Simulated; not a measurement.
```yaml
crystal:
  periodic: [false, false, false]
  atoms:
    - {symbol: B, position_ang: [-1.139157, -0.635311, 0.842022]}
    - {symbol: C, position_ang: [0.370638, -0.583694, 0.399797]}
    - {symbol: C, position_ang: [0.428232, 0.865499, -0.718784]}
    - {symbol: Cl, position_ang: [-0.701408, 0.367094, -1.835854]}
    - {symbol: Cl, position_ang: [2.226231, 1.007961, -1.185761]}
    - {symbol: H, position_ang: [-1.394125, -1.654884, 1.370576]}
    - {symbol: H, position_ang: [-1.762902, 0.302199, 0.711800]}
    - {symbol: H, position_ang: [0.638625, -1.276949, -0.167186]}
    - {symbol: H, position_ang: [1.036104, -0.258577, 1.095085]}
    - {symbol: H, position_ang: [0.058309, 1.594589, -0.199335]}
basis:
  gaussian: {orbitals: cc-pVTZ-DK}
hamiltonian: {xc: {name: BLYP}, dispersion: d4}
relax: {f_tol: 0.001, max_steps: 2}
```

```sh
$ dft run in.yaml --threads 4 --pin off --events-out ev --progress --plain --max-ram 10444MiB
```

Shortened log:

```
Functional definition: BLYP
1399 factors; their error is unknown
mean field evaluation 1: about -27939.5510 eV, gradient 7.4e1 eV
mean field evaluation 2: about -27900.8972 eV, gradient 1.3e2 eV
mean field evaluation 4: about -27952.4948 eV, gradient 1.3e1 eV
mean field evaluation 8: about -27952.9472 eV, gradient 8.7e-2 eV
mean field evaluation 16: about -27952.9005 eV, gradient 4.7e-4 eV
mean field -27952.90051076 eV, -1027.2501466140 hartree, gradient 2.5e-5 eV, S^2 0.000000; 0 other end points of the search recorded, 0 dependent functions left out
reference -27952.90087756 eV, -1027.2501600937 hartree; 28, 28 occupied and 200, 200 virtual orbitals, 1399 factors
relax step   1: F+E_penalty+E_count = -27953.45398663 eV  Δ(F+E_penalty+E_count) = +0.000e0 eV  max|allowed force component| = 8.262e0 eV/Å  Δτ_max = 0.0000 Å  (31 SCF iters, accepted)
1399 factors; their error is unknown
mean field -27954.86251932 eV, -1027.3222490985 hartree, gradient 8.6e-6 eV, S^2 0.000000; 0 other end points of the search recorded, 0 dependent functions left out
reference -27954.86289331 eV, -1027.3222628424 hartree; 28, 28 occupied and 200, 200 virtual orbitals, 1399 factors
relax step   2: F+E_penalty+E_count = -27955.40076632 eV  Δ(F+E_penalty+E_count) = -1.947e0 eV  max|allowed force component| = 3.209e0 eV/Å  Δτ_max = 0.1947 Å  (38 SCF iters, accepted)
Error: geometry relaxation did not converge after 2 steps: max|allowed force component| = 3.21e0 eV/Å (threshold 1.0e-3). Raise `relax.max_steps` over both its present limit and 2, loosen `relax.f_tol`, or start from a geometry closer to equilibrium. Where this run's directory can be resumed (`checkpoint.write`), a resume goes on for up to `relax.max_steps` more
```

(1) Something in this input is off. What?

Results:

(1) The relaxation is allowed too few steps for its threshold. The calculation stopped without meeting its thresholds.

The run that failed lasted 5.5 s of wall time on 4 threads of Arm Neoverse V1. The host was shared, and the program was a development build.
